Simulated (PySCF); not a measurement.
Removing an electron from CH9B6N

CH9B6N.
Cartesian coordinates in Å at the PBE0-D3(BJ)/def2-SVP level; atoms count from 1:
```
atom  x, y, z in Å
B1    -1.0013   -1.2549   -0.1185
B2    -1.2072    0.1839    0.8433
B3     0.8868    0.5640   -1.0357
B4     0.0074    1.3953    0.2965
B5     0.4337   -0.2966    0.4307
B6     0.2163   -1.0357   -1.2083
H7    -1.4672   -2.2496    0.3610
H8    -1.7931    0.2896    1.8814
H9     1.9317    0.9674   -1.4578
H10    0.4230    2.3138    0.9394
C11    1.4597   -0.7942    1.4744
N12    2.2292   -1.1741    2.2533
H13    0.9221   -1.8210   -1.7753
H14   -1.9362   -0.2939   -0.1741
H15   -1.3002    1.4450    0.2875
H16    0.1022    1.6972   -0.9734
H17    0.0647    0.0631   -1.9638
```

Level: CAM-B3LYP/def2-SVPD (PySCF). Frontier orbitals with their largest atomic shares (Löwdin; up to four atoms above 4 %):

```
orbital  ε (eV)                          main atoms
 HOMO−3  -11.49                  N12 75 %, C11 18 %
 HOMO−2  -10.83  N12 36 %, C11 29 %, B6 9 %, B1 9 %
 HOMO−1  -10.51  N12 40 %, C11 31 %, B5 7 %, B3 5 %
   HOMO   -9.29                                   ?
   LUMO   -0.67  B4 15 %, B3 13 %, B2 13 %, B6 11 %
 LUMO+1   -0.51  B1 15 %, B6 14 %, B2 12 %, B3 12 %
 LUMO+2    0.33  B4 22 %, B3 16 %, B2 16 %, H15 7 %
```

Question: What vertical ionisation energy does ΔSCF give, and how far is −ε(HOMO) from it?

Answer: ΔSCF: 9.94 eV (959 kJ/mol; threshold wavelength 125 nm); ⟨S²⟩ of the doublet left behind is 0.760, against 0.75 for a pure doublet. −ε(HOMO) is 9.29 eV, 0.65 eV below it. In exact Kohn–Sham theory the two would be equal; CAM-B3LYP (range-separated hybrid) falls short of its own ΔSCF value by 7 %.

Question: On which atoms does the HOMO lie?

Answer: B6 (boron bonded to 3 B and 2 H) 24 %, B1 (boron bonded to 3 B and 2 H) 24 %, B5 (boron bonded to 5 B and C) 8 %, N12 (nitrogen bonded to C) 7 %, so no atom holds as much as 40 %. The HOMO−1 lies 1.22 eV lower.

Question: And the vertical electron affinity, the fundamental gap, Mulliken's electronegativity and the hardness (with the factor ½)?

Answer: EA = 0.03 eV by ΔSCF (−ε(LUMO) = 0.67 eV). IE − EA = 9.91 eV against an orbital gap of 8.62 eV; (IE + EA)/2 = 4.98 eV; (IE − EA)/2 = 4.96 eV. Parr's electrophilicity index (IE + EA)²/[8(IE − EA)] is 1.25 eV.

Question: How many of the 10 lowest singlet excitations (vertical TDDFT, same level) lie below the ionisation energy?

Answer: All 10; they run from 5.28 to 7.49 eV.

Question: Shift the occupied levels rigidly so that −ε(HOMO) equals the ΔSCF value. What binding energies result?

Answer: The shift is +0.65 eV: HOMO 9.94, HOMO−1 11.16, HOMO−2 11.48, HOMO−3 12.14 eV. A rigid shift is only a rough guide to the deeper ionisations.

Question: What total energies stand behind the ΔSCF value?

Answer: E(N) = -247.01364 Eh and E(N − 1) = -246.64850 Eh at the same geometry, 0.36514 Eh apart. With one more electron, E(N + 1) = -247.01479 Eh.

Question: What kinetic energy would electrons from this vertical process carry with Lyman-α light (10.199 eV)?

Answer: 10.20 − 9.94 = 0.26 eV.

Geometry: PBE0-D3(BJ)/def2-SVP; no solvent, vibrations or thermal averaging.

These values come from a run that also computed excited states and ΔSCF ions. The run took 2.2 min of wall time (grids of density and orbitals included) on Intel Xeon Platinum 8488C, one thread, shared host with 96 logical CPUs at a one-minute load of 29, and the process peaked at 1.3 GiB of memory.
